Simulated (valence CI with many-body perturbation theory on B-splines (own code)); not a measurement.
Level structure of Bk⁵⁷⁺

Calculated by relativistic CI+MBPT: four valence electrons over a frozen Dirac-Fock core [Kr], radial functions for each j: 7 s, 7 p, 8 d, 6 f, 4 g, 1 h, with the one-electron correlation potential Σ1, the two-electron term Σ2, the three-electron term Σ3, Breit, model QED; selected CI, second order for the rest, scaled by the run's own slope (own B-spline code, finite nucleus).

No measured spectrum was set against this ion. As an estimate, large intervals hold to a few tenths of a per cent, small ones and those within an open d or f shell to about a per cent. Excitations out of the core, of the other parity, are not computed and may begin above about 200 eV (a cautious bound); beyond it only levels of the ground parity were kept, without lifetimes.

Levels 1 to 34 of 34, with energies above the lowest level, (4d3/2^4) J=0. "Leading %" is the weight of the configuration and term that name the level; weights of strongly mixed levels are sums over their largest components and can fall short. In the jj column 3d3/2^4 stands for four electrons in 3d with j = 3/2. Lifetimes count E1, E2, E3, M1 and M2 decay at the calculated energies, and are blank where another channel may lead or the interval is too uncertain; long ones can be off by a factor of two.

```
No.  Configuration  Term  J  E (eV)  Leading %  Lifetime               Leading jj      g
  1            4d4    3P  0    0.00         61                     4d3/2^4 (99 %)       
  2            4d4    5D  1   71.13         53    229 ns    4d3/2^3 4d5/2 (100 %)  1.493
  3            4d4    3F  4   78.41         27              4d3/2^3 4d5/2 (100 %)  1.051
  4            4d4    5D  2   80.42         24   92.7 μs     4d3/2^3 4d5/2 (98 %)  1.171
  5            4d4    3F  3   82.07         32               4d3/2^3 4d5/2 (99 %)  1.091
  6            4d4    5D  2  147.01         61    140 ns   4d3/2^2 4d5/2^2 (99 %)  1.343
  7            4d4    5D  0  147.35         68    107 ns   4d3/2^2 4d5/2^2 (99 %)       
  8            4d4    3H  4  149.42         41    228 ns   4d3/2^2 4d5/2^2 (99 %)  1.132
  9            4d4    5D  3  150.23         47    230 ns   4d3/2^2 4d5/2^2 (98 %)  1.194
 10            4d4    3H  5  152.59         65    479 ns  4d3/2^2 4d5/2^2 (100 %)  1.082
 11            4d4    1I  6  154.67         56            4d3/2^2 4d5/2^2 (100 %)  1.064
 12            4d4    3D  1  155.49         46    259 ns   4d3/2^2 4d5/2^2 (99 %)  1.026
 13            4d4    3F  3  156.82         45    374 ns   4d3/2^2 4d5/2^2 (99 %)  1.040
 14            4d4    3G  4  157.79         50   1.20 μs   4d3/2^2 4d5/2^2 (99 %)  1.032
 15            4d4    3F  2  158.60         34    772 ns   4d3/2^2 4d5/2^2 (99 %)  1.064
 16            4d4    3F  2  165.75         55    234 ns   4d3/2^2 4d5/2^2 (99 %)  0.957
 17            4d4    3F  4  168.58         64    858 ns   4d3/2^2 4d5/2^2 (99 %)  1.168
 18            4d4    1D  2  176.15         53   4.72 μs   4d3/2^2 4d5/2^2 (98 %)  1.080
 19            4d4    1S  0  186.19         58   1.09 μs   4d3/2^2 4d5/2^2 (97 %)       
 20            4d4    5D  4  225.62         44               4d3/2 4d5/2^3 (99 %)  1.182
 21            4d4    3F  3  226.11         38               4d3/2 4d5/2^3 (99 %)  1.234
 22            4d4    3D  1  229.00         42               4d3/2 4d5/2^3 (99 %)  1.072
 23            4d4    3G  5  230.32         65              4d3/2 4d5/2^3 (100 %)  1.134
 24            4d4    3H  6  230.83         56              4d3/2 4d5/2^3 (100 %)  1.086
 25            4d4    3F  2  234.60         45               4d3/2 4d5/2^3 (99 %)  1.051
 26            4d4    3D  3  235.76         37               4d3/2 4d5/2^3 (99 %)  1.083
 27            4d4    1S  0  239.59         64               4d3/2 4d5/2^3 (96 %)       
 28            4d4    3P  1  243.88         85               4d3/2 4d5/2^3 (99 %)  1.377
 29            4d4    3F  3  244.17         62              4d3/2 4d5/2^3 (100 %)  1.055
 30            4d4    1G  4  244.55         60               4d3/2 4d5/2^3 (99 %)  1.051
 31            4d4    1D  2  246.12         51               4d3/2 4d5/2^3 (97 %)  1.116
 32            4d4    3F  4  307.81         45                     4d5/2^4 (99 %)  1.174
 33            4d4    1D  2  312.89         28                     4d5/2^4 (99 %)  1.150
 34            4d4    3P  0  326.24         59                     4d5/2^4 (98 %)
```

The ionisation energy to 4d3 2D_3/2 of the next ion comes out as 3631.5 eV (NIST: 3630 ± 6 eV (theoretical)). All 34 levels together are meant to be complete up to 200.10 eV.

Run time: the run behind this needed 68 s of wall time on one thread of Intel Xeon at 2.3 GHz. The host was shared, so the time is rough.
